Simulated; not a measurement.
Consider the ligand exchange at the Si–C bond: `O[SiH2]/C=C\[SiH](O)O` + `PS` → `O[SiH2]PS` + `C=C[SiH](O)O`.

Isolated molecules relaxed with PBE0-D4/def2-TZVP; ΔE leaves out vibrations. CCSD(T)/CBS is the MP2 limit (def2-TZVPP, def2-QZVPP) plus CCSD(T) − MP2 in def2-TZVPP, frozen cores. This one scheme is used for every species. Functionals use def2-TZVPP. B3LYP here is the variant with VWN-RPA as its local correlation; programs differ in this. Each species was taken in one conformer, which may not be the lowest.

`O[SiH2]/C=C\[SiH](O)O`:

Cartesian coordinates in Å:
```
O -0.990 1.881 -0.481
Si -2.074 0.656 -0.539
C -1.364 -0.971 0.041
C -0.110 -1.248 0.415
Si 1.362 -0.126 0.511
O 2.702 -1.061 0.698
O 1.471 0.698 -0.924
H -0.127 1.709 -0.885
H -3.201 1.036 0.350
H -2.614 0.430 -1.910
H -2.083 -1.796 0.062
H 0.113 -2.272 0.724
H 1.314 0.839 1.641
H 3.280 -0.861 1.434
H 2.321 1.087 -1.136
```

`PS`:

```xyz
5

P     0.603    0.458   -0.263
S    -0.799   -0.988    0.385
H     0.428    1.376    0.805
H    -0.263    1.180   -1.125
H     0.031   -2.026    0.199
```

`O[SiH2]PS`:

```xyz
9

O    -0.299   -1.397   -1.193
Si    0.903   -0.453   -0.585
P     0.351    0.615    1.325
S    -1.635    1.076    0.703
H    -1.121   -0.947   -1.405
H     1.279    0.629   -1.535
H     2.051   -1.356   -0.331
H     0.022   -0.556    2.058
H    -1.550    2.390    0.962
```

`C=C[SiH](O)O`:

Cartesian coordinates in Å:
```
C -1.175 -1.269 -0.738
C -1.012 0.015 -0.426
Si 0.613 0.740 0.079
O 1.656 -0.531 0.104
O 0.508 1.516 1.526
H -2.141 -1.677 -1.024
H -0.341 -1.963 -0.718
H -1.882 0.670 -0.465
H 1.096 1.802 -0.836
H 2.582 -0.337 0.252
H 0.097 1.034 2.246
```

```tsv
level	ΔE (kcal/mol)	difference from CCSD(T)/CBS
PBE-D4	-5.9	-0.6
B3LYP-D4	-4.1	1.2
B2PLYP	-4.9	0.4
PBE	-6.4	-1.1
r2SCAN	-5.5	-0.2
PBE0	-6.3	-1.0
B3LYP	-5.0	0.3
HF/def2-TZVPP	-5.2	0.1
MP2/def2-TZVPP	-4.9	0.4
SCS-MP2/def2-TZVPP	-4.5	0.8
CCSD/def2-TZVPP	-4.4	0.9
CCSD(T)/def2-TZVPP	-4.5	0.8
HF/def2-QZVPP	-5.2	0.1
SCS-MP2/def2-QZVPP	-5.0	0.3
HF/CBS(def2)	-5.2	0.1
MP2/CBS(def2)	-5.7	-0.4
CCSD(T)/CBS	-5.3	0
```

Largest T1 diagnostic among the species: 0.013.

The D4 term adds +0.8 kcal/mol with B3LYP and +0.5 kcal/mol with PBE0; it sums over pairs of atoms, weighted by their polarisabilities, and B3LYP, whose exchange is more repulsive, gets the larger term.

CCSD(T)/CBS has its own doubt, a few kJ/mol and more with outer-core shells, so smaller differences from it don't rank the levels.

Wall-clock times of runs on species here (5 to 15 atoms): PBE-D4/def2-TZVPP single point (4 runs), 0.95 to 6.5 s each on 2 to 4 threads, plus one NVIDIA H100 GPU for one of the runs; B3LYP-D4/def2-TZVPP single point (4 runs), 1.5 to 6.5 s each on 2 to 4 threads, plus one NVIDIA H100 GPU for one of the runs; CCSD(T)/def2-TZVPP single point (4 runs), 4.2 s to 2.3 min each on 2 to 4 threads, plus one NVIDIA H100 GPU for one of the runs; PBE0-D4/def2-TZVP vibrational analysis (3 runs), 20 s to 2.3 min each on 2 to 4 threads. They ran on various AMD EPYC, Arm Neoverse and Intel Xeon processors. The hosts and some GPUs were shared with other jobs. The program was a development build.
